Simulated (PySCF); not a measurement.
Compound: C5H12OP2.
Numbering: `[CH3:1][C:2](=[O:3])[CH2:4][P:5]([CH3:6])[CH2:7][PH2:8]` (hydrogens: H9, H10, H11 on C1; H12, H13 on C4; H14, H15, H16 on C6; H17, H18 on C7; H19, H20 on P8)

All values: B3LYP/def2-SVPD (PySCF, non-relativistic), on one gas-phase PBE0-D3(BJ)/def2-SVP geometry that isn't relaxed in the solvent. The solvent is an IEF-PCM continuum (Bondi radii, 1.10 Å for H, scaled by 1.2), and excitations are vertical TDDFT with non-equilibrium linear response and a frozen core. Only the electrostatic response of the medium enters.

Gas-phase singlets (H = HOMO, L = LUMO):

```csv
state,E (eV),λ (nm),f,leading configurations
S1,4.458,278,0.001,"H-2→L 69%, H-1→L 17%"
S2,4.675,265,0.007,"H→L 87%, H-2→L 9%"
S3,5.097,243,0.012,"H-1→L 79%, H-2→L 20%"
S4,5.819,213,0.008,H→L+1 92%
S5,6.024,206,0.052,H→L+2 87%
```

**Question.** What are the lowest 5 singlets in benzene (ε = 2.271)?

**Answer.** 
```csv
state,E (eV),λ (nm),f,leading configurations,change by rank (eV)
S1,4.510,275,0.001,"H-2→L 68%, H-1→L 16%",+0.052
S2,4.709,263,0.010,"H→L 85%, H-2→L 11%",+0.034
S3,5.187,239,0.018,"H-1→L 80%, H-2→L 20%",+0.090
S4,5.924,209,0.005,H→L+1 91%,+0.105
S5,6.063,204,0.105,H→L+2 90%,+0.039
```

**Question.** The ground-state energy changes by -0.143 eV from gas to benzene. By how much does the total energy of gas-phase S1 change?

**Answer.** E(S1) = E(S0) + excitation energy, so it changes by -0.143 + 0.052 = -0.091 eV: it is lowered less than the ground state, which is what a blue shift means. This is the vertical state, with the slow part of the continuum still set for S0.

**Question.** How do the frontier levels move from gas to benzene?

**Answer.** 
```tsv
orbital	gas (eV)	solvent (eV)	change (eV)	Löwdin shares, gas	Löwdin shares, solvent
LUMO+2	0.32	0.42	+0.10	P8 14 %, P5 13 %, C7 11 %, C1 7 %	P5 15 %, P8 13 %, C1 10 %, C7 9 %
LUMO+1	0.12	0.28	+0.16	C1 12 %, C4 10 %, H13 9 %, P8 8 %	P8 16 %, C7 9 %, C4 8 %, C1 7 %
LUMO	-0.89	-0.83	+0.06	C2 38 %, O3 32 %, C4 7 %, C1 7 %	C2 39 %, O3 32 %, C4 7 %, C1 7 %
HOMO	-6.45	-6.42	+0.03	P5 60 %, C6 10 %, C7 10 %, C4 9 %	P5 60 %, C6 10 %, C7 10 %, C4 9 %
HOMO-1	-6.72	-6.75	-0.03	P8 60 %, C7 12 %, H20 8 %, H19 7 %	P8 60 %, C7 11 %, H20 8 %, O3 7 %
HOMO-2	-7.26	-7.24	+0.02	O3 56 %, C2 11 %, C4 10 %, C1 9 %	O3 55 %, C2 12 %, C4 10 %, C1 10 %
HOMO-3	-8.73	-8.65	+0.08	C7 25 %, P5 17 %, P8 17 %, C6 16 %	C7 26 %, P5 17 %, C6 17 %, P8 16 %
```

The HOMO–LUMO gap goes from 5.56 to 5.60 eV.

The values belong to the conformer `[CH3:1][C:2](=[O:3])[CH2:4][P:5]([CH3:6])[CH2:7][PH2:8]`: C1–C2–C4–P5 -154°, C2–C4–P5–C6 167°, C4–P5–C7–P8 60°, H–P8–C7–P5 64°, H–P8–C7–P5 159°.

Of two timed runs behind this (TDDFT B3LYP/def2-SVPD; inputs of 20 atoms), the shorter took 70 s of wall time and the longer 7.2 min, on one thread of Arm Neoverse V1. The hosts were shared, so the times are rough.
